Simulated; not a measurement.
System: BH₂Se, charge 0, doublet. BH2Se (SMILES B[Se], doublet).
B3LYP-D3(BJ)/def2-TZVP minimum from the program:
```
B
H 1 1.1916
H 1 1.1916 2 121.55
Se 1 1.8712 2 119.22 3 180.00
```
Charge 0, spin multiplicity 2.

Atomisation energy term by term, kcal/mol (programs: the program). Open shells are spin-unrestricted; no spin-orbit coupling. Cores are frozen in correlated methods (noble-gas shells, and filled d and f shells in the p block). No relativity. CBS(X,Y): correlation extrapolated as X^-3, Hartree-Fock from the larger set (Q,5: extrapolated as (X+1)exp(-9√X)). A bracket is a step between two methods taken in the basis named. For partners of very few electrons the exact lower level stands in for a higher one.

| term | basis | kcal/mol |
|---|---|---|
| Hartree-Fock | CBS(cc-pVQZ,cc-pV5Z) | 213.11 |
| CCSD correlation | CBS(cc-pVQZ,cc-pV5Z) | 54.54 |
| (T) | CBS(cc-pVQZ,cc-pV5Z) | 4.05 |
| CCSDT(Q) - CCSD(T) | cc-pVTZ | 0.41 |
| CCSDTQ - CCSDT(Q) | cc-pVDZ | -0.03 |
| minus zero-point energy | B3LYP-D3(BJ)/def2-TZVP, harmonic | -12.14 |
| sum: D0 |  | 259.9 |

The step beyond CCSD(T) by other levels: CCSDTQ in cc-pVDZ 0.44; CCSDT(Q) in cc-pVDZ 0.46 kcal/mol.
